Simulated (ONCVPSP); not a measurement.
lithium: ONCV pseudisation with PBEsol, scalar-relativistic reference atom.

```
Element                 : lithium (Li)
Generator               : ONCVPSP 4.0.1
Type                    : optimised norm-conserving Vanderbilt (ONCV)
Functional              : PBEsol
Relativity              : scalar-relativistic
Frozen core             : none
Valence charge          : 3
Reference configuration : 1s2 2s0.75 (charge +0.25)
Partial waves           : 1s+2s: rc 1.00 bohr, ncon 4, nbas 8, qcut 14.5 1/bohr, 2 projectors; p scattering state at 0.12 Ha: rc 1.00 bohr, ncon 4, nbas 8, qcut 8.1 1/bohr, 2 projectors, debl 0.3 Ha
Local potential         : polynomial inside 0.90 bohr (lpopt 5, dvloc0 0 Ha)
Core correction         : none
```

All-electron outer shells of the reference configuration (PBEsol, scalar-relativistic, ld1.x):

```
shell  level (eV)  outermost node (bohr)  outermost maximum (bohr)
   1s      -53.21                      –                      0.36
   2s       -4.02                   0.83                      3.08
```

What the tests gave:

```
Cutoffs needed           : 60 Ha and 74 Ha (the cutoffs (Ha) at which the residual kinetic energy of the hardest occupied pseudo-wave falls to 1 and 0.1 mHa per electron)
Ghost test               : no bound ghost flagged; GHOST(+) flags only above 600 eV
Largest excitation error : +0.2 meV (all-electron minus pseudo) for 1s2 2s0 2p1, out of 4 test configurations
```

Generation and tests took about 2.5 s on one core of a shared server CPU.
